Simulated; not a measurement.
Results of a calculation; reference values are marked as such.
All-electron atom: Md4+ in [Rn] 5f11 (the NIST ground configuration). Code: a radial shooting solver on a logarithmic mesh with Libxc functionals. Model: scalar-relativistic Kohn-Sham, B86b exchange with PBE correlation, spin-polarised, spherical densities, finite nucleus; open shells are filled with parallel spins first (spin-orbit coupling, left out, can overturn this in heavy ions); Fermi nuclear charge, rms radius 5.89 fm (estimated from 0.836 A^(1/3) + 0.57 fm).

Normalised radial functions P(r) = r R(r), r in bohr:

r         6p down
0.001661   0.0075
0.002621   0.0150
0.004102   0.0292
0.006472   0.0556
0.01021    0.0989
0.01598    0.1538
0.02521    0.1886
0.03978    0.1209
0.06227   -0.0964
0.09824   -0.2561
0.155      0.0463
0.2426     0.3523
0.3828    -0.2220
0.6039    -0.4117
0.9452     0.5850
1.491      0.9457
2.353      0.3946
3.683      0.0489
5.811      0.0010

6p down: eigenvalue -68.002 eV, 4 radial nodes at r = 0.0524, 0.149, 0.337, 0.744 bohr, <r> = 1.49 bohr, 90 % of the charge inside 2.13 bohr.

Timing: the run behind this took 0.39 s (wall time) on one thread (processor not recorded).
